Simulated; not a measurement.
Exchange energies: the exact (Fock) value of the Kohn-Sham orbitals and density-functional approximations, in hartree. Species: Mg [Ne] 3s2; Re2+ [Xe] 4f14 5d5; No [Rn] 5f14 7s2. Calculated with a radial shooting solver on a logarithmic mesh with Libxc functionals: non-relativistic Kohn-Sham, PBE, spin-polarised, spherical densities, point nucleus. Every spin shell is full or empty, so the densities are truly spherical. Functionals are evaluated on that one density, not self-consistently.

| functional | Mg | Re2+ | No |
|---|---|---|---|
| exact | -15.9554 | -309.684 | -511.719 |
| LDA | -14.595 | -297.81 | -494.54 |
| PBE | -15.896 | -308.88 | -510.25 |
| PW86 | -16.088 | -308.84 | -509.54 |
| OPTX | -15.968 | -315.61 | -523.09 |
| AM05 | -14.786 | -298.47 | -495.34 |
| SOGGA | -15.376 | -304.21 | -503.59 |
| TPSS | -16.028 | -308.68 | -509.44 |
| revTPSS | -15.929 | -307.14 | -507.39 |
| MS2 | -16.013 | -307.88 | -508.44 |
| TASK | -15.490 | -304.08 | -503.37 |

Time and hardware: 3 timed runs behind this took 0.2 to 0.52 s of wall time each, on one thread (processor not recorded).
